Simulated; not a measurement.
# A rate constant, worked out

An elementary step of GaN2H4Cl, singlet (GaN₂H₄Cl ([NH2][Ga]([NH2])[Cl]) → GaNHCl ([NH][Ga][Cl]) + NH₃ (still joined by a long Ga–N bond); Ga–N, N–H broken or loosened, N–H formed or tightened). The start structure is the reactant molecule, and the electronic barrier above it is 2.399 eV by CCSD(T) at an estimated basis limit (MP2 extrapolated from triple and quadruple zeta, plus CCSD(T) − MP2 in triple zeta). Program: an electronic-structure code. Basis: def2-TZVPP and def2-QZVPP. Cores are frozen in the correlated methods. Filled d shells of the heavier atoms are correlated. The def2 sets are not built for correlating such inner shells, so the correlated values are less sure here. Extrapolation: Hartree–Fock as exp(−7.88 √X), correlation as X^−2.97. Harmonic wavenumbers at PBE0-D4/def2-TZVP, in cm⁻¹:

Start: 142, 161, 175, 251, 260, 295, 358, 414, 692, 736, 754, 807, 1556, 1565, 3613, 3614, 3718, 3719.

Saddle: 1434i, 130, 142, 358, 383, 402, 449, 635, 722, 791, 864, 941, 1431, 1555, 1866, 3549, 3637, 3641.

(1) Work out the transition-state-theory rate constant at 700 K from these numbers alone (harmonic vibrations; rotation, path degeneracy and anharmonicity left out), and the Wigner tunnelling factor. Use 1 cm⁻¹ = 1.2398 × 10⁻⁴ eV and k_B = 8.617 × 10⁻⁵ eV/K.

The T1 diagnostic stays at or below 0.018.

Results:

(1) Zero-point energies, half the sums: start 22830/2 cm⁻¹ = 1.4153 eV; saddle, real modes only, 21496/2 cm⁻¹ = 1.3326 eV.
Barrier with zero-point energy: 2.399 + 1.3326 − 1.4153 = 2.3163 eV.
k_BT = 0.06032 eV, so the barrier is 38.40 k_BT.
Vibrational partition functions from the zero-point level, ln q = −Σ ln(1 − exp(−hν/k_BT)): start 8.685, saddle 6.420.
k = (k_BT/h) exp(ln q‡ − ln q) exp(−E0/k_BT), with log₁₀(k_BT/h in s⁻¹) = 13.16: log₁₀ k = 13.16 + (-2.265 − 38.40)/2.3026 = -4.50, so k ≈ 3 × 10^(-5) s⁻¹.
Wigner factor: 1 + (hν‡/k_BT)²/24 = 1 + (2.95)²/24 = 1.36. A change of 1 kcal/mol (0.043 eV) in the barrier would change k by a factor of 2.1 at this temperature.

Labels in which every atom is bracketed show which atoms are joined, not bond orders.

For scale, one of the runs: CCSD(T)/def2-TZVPP, 208 basis functions, launched by `dft run in.yaml --threads 4 --pin off --events-out ev --progress --plain --max-ram 9574MiB`. The run took 89 s on 4 CPU threads of an Arm Neoverse V1 (shared host), with 2.8 GiB of host memory at its peak.
